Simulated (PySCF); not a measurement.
Calculation: TPSSh-D3(BJ)/def2-TZVP // BP86-D3(BJ)/def2-SVP (PySCF). All species are isolated molecules in the gas phase. One relaxed conformer stands for a flexible species; it need not be the lowest. 

Reference species: [Mo(NH2)6] (neutral, multiplicity 1).

```yaml
mean_distance_from_the_central_atom_to_its_bonded_neighbours: 2.002 Å
LUMO: -2.18 eV
charge on the central atom (Mulliken): 1.57 e
```

Changed species: [Mo(CH3)6] (6 of 6 NH2 replaced by CH3; the reference has 0 of 6 NH2 replaced by CH3).

Predict the effect on the mean distance from the central atom to its bonded neighbours, LUMO and charge on the central atom (Mulliken).

the mean distance from the central atom to its bonded neighbours rises by 0.157 Å, to 2.159 Å; the LUMO drops by 0.42 eV, to -2.60 eV; the charge on the central atom (Mulliken) decreases by 0.75 e, to 0.82 e.
